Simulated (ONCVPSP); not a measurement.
## Configuration tests for caesium (ONCV)

| Quantity | Value |
| --- | --- |
| Element | caesium |
| Generator | ONCVPSP 4.0.1 |
| Type | optimised norm-conserving Vanderbilt (ONCV) |
| Functional | PBE |
| Relativity | scalar-relativistic |
| Frozen core | [Kr] 4d10 |
| Valence charge | 9 |
| Reference configuration | 5s2 5p6 5d0.5 6s0.5 |
| Partial waves | 5s+6s: rc 2.50 bohr, ncon 4, nbas 7, qcut 4.6 1/bohr, 2 projectors; 5p: rc 1.95 bohr, ncon 4, nbas 8, qcut 4.3 1/bohr, 2 projectors, debl 1.5 Ha; 5d: rc 4.00 bohr, ncon 3, nbas 6, qcut 2.7 1/bohr, 2 projectors, debl 2.4 Ha |
| Local potential | polynomial inside 1.85 bohr (lpopt 4, dvloc0 4 Ha) |
| Core correction | Teter function, fcfact 3.5, rcfact 1.25 |

Energies are relative to the spin-unpolarised reference configuration 5s2 5p6 5d0.5 6s0.5; without spin polarisation the order of configurations can differ from experiment. Not all tests gave a result: 1 of 4 tests not solved or not reliable.

```tsv
valence configuration	charge	ΔE all-electron (eV)	error AE − PS (meV)
5s2 5p6 5d0 6s1	0	-0.843	+0.7
5s2 5p6 5d0 6s0	+1	3.021	+1.6
5s2 5p6 5d0 6s0.5	+0.5	0.628	+1.0
```

Levels in the configuration 5s2 5p6 5d0 6s0.5:

```csv
level,all-electron (eV),pseudo (eV)
5s,-29.160,-29.142
5p,-15.928,-15.917
6s,-3.834,-3.832
```

The ONCVPSP run behind this took 5.5 s of wall time on one thread (processor not recorded).
